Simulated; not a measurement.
A set of 12 reactions (ligand exchange), with CCSD(T)/CBS values in kJ/mol:

```json
{"reaction": "`C[O][GeH]([OH])[F]` + HCl → `C[O][GeH]([F])[Cl]` + H₂O", "ΔE": "-27.1"}
{"reaction": "`[SiH3][O][Cd][O][SiH3]` + `OB1N[SiH2]1` → `[SiH3]OB1N[SiH2]1` + `[OH][Cd][O][SiH3]`", "ΔE": "7.1"}
{"reaction": "`C[Si](N)(N)[SiH3]` + `C[NH][AlH][OH]` → `C[NH][AlH][O][SiH3]` + `C[SiH](N)N`", "ΔE": "-120.6"}
{"reaction": "`BO[C](=O)[GeH3]` + `OCF` → `BOCF` + `O=[C](O)[GeH3]`", "ΔE": "-26.7"}
{"reaction": "`O[SiH](Cl)[O][GeH3]` + `N[SiH](O)F` → `O[Si@H](F)N[Si@H](O)Cl` + `[OH][GeH3]`", "ΔE": "53.4"}
{"reaction": "`C=C([SiH3])[O][AlH][F]` + `O[AsH2]` → `O[AsH][SiH3]` + `C=C[O][AlH][F]`", "ΔE": "-30.8"}
{"reaction": "`C[SiH3]` + `O[SiH](O)S` → `O[SiH](O)S[SiH3]` + CH₄", "ΔE": "-72.2"}
{"reaction": "`O[SiH](F)[SiH2]S` + NH₃ → `N[SiH](O)F` + `[SiH3]S`", "ΔE": "-82.3"}
{"reaction": "`O[SiH](F)[SiH2]S` + `O[SiH](O)O` → `O[SiH](O)O[SiH](O)F` + `[SiH3]S`", "ΔE": "-149.5"}
{"reaction": "`[CH3][Nb](=[O])([OH])[F]` + NH₃ → `[CH3][Nb]([NH2])(=[O])[OH]` + H–F", "ΔE": "76.2"}
{"reaction": "`N[SiH](N)[Ga]([F])[Cl]` + H₂S → `[F][Ga]([SH])[Cl]` + `N[SiH2]N`", "ΔE": "-54.6"}
{"reaction": "`O=C[SiH](Cl)O[SiH3]` + `OBOCF` → `FCOBO[SiH3]` + `O=C[SiH](O)Cl`", "ΔE": "17.1"}
```

Calculated with an electronic-structure code (gas phase, PBE0-D4/def2-TZVP geometries, no zero-point term in ΔE). CCSD(T)/CBS is the MP2 limit (def2-TZVPP, def2-QZVPP) plus CCSD(T) − MP2 in def2-TZVPP, frozen cores. This one scheme is used for every species. DFT in def2-TZVPP. def2 core potentials past Kr. For As, Cd, Ga, Ge, Nb outer-core shells are correlated without core-valence functions, which leaves a few kJ/mol of doubt a bond. Scalar relativity is left out up to krypton. One conformer a species, not always the lowest.

**Question.** Give the mean, mean absolute and largest difference (level minus CCSD(T)/CBS, kJ/mol) for: PBE-D4, r2SCAN-D4, ωB97X-V, B2PLYP, PBE, PBE0, HF/def2-TZVPP, MP2/def2-TZVPP, SCS-MP2/def2-TZVPP, CCSD/def2-TZVPP, HF/def2-QZVPP, HF/CBS(def2), MP2/CBS(def2), CCSD/CBS(def2). (Estimate.)

**Answer.** Computed: 
```tsv
level	mean	mean absolute	largest
PBE-D4	7.1	11.5	31.1
r2SCAN-D4	2.2	4.1	16.8
ωB97X-V	2.5	3.1	16.0
B2PLYP	-0.1	3.8	11.8
PBE	6.7	11.2	30.4
PBE0	3.5	7.0	17.9
HF/def2-TZVPP	-5.0	14.2	-35.3
MP2/def2-TZVPP	-2.5	3.8	-10.1
SCS-MP2/def2-TZVPP	-2.0	5.4	-13.4
CCSD/def2-TZVPP	-0.2	4.0	-6.9
HF/def2-QZVPP	-5.4	14.8	-37.8
HF/CBS(def2)	-5.4	14.8	-38.2
MP2/CBS(def2)	-2.9	3.0	-6.3
CCSD/CBS(def2)	-0.6	2.1	-5.2
```

The largest T1 diagnostic in the set is 0.022, for `[CH3][Nb]([NH2])(=[O])[OH]` (customary mark 0.02).

CCSD(T)/CBS is a level of theory with its own doubt, and the functionals carry their triple-zeta basis error, so these figures describe this set and don't rank the functionals.

Wall times of runs on species here (2 to 15 atoms): PBE-D4/def2-TZVPP single point (44 runs), 0.2 to 9.5 s each on 2 to 4 threads, plus one NVIDIA H100 GPU for 5 of the runs; CCSD(T)/def2-QZVPP single point (10 runs), 0.75 to 29 s each on 2 to 4 threads, plus one NVIDIA H100 GPU for 3 of the runs; MP2/def2-QZVPP single point (33 runs), 4.3 to 44 s each on 2 to 4 threads, plus one NVIDIA H100 GPU for 6 of the runs; PBE0-D4/def2-TZVP vibrational analysis (35 runs), 0.8 s to 3.4 min each on 2 to 4 threads, plus one NVIDIA H100 GPU for 2 of the runs. They ran on various AMD EPYC, Arm Neoverse and Intel Xeon processors (where recorded). Some hosts and some GPUs were shared, so the times are rough. The program was a development build.
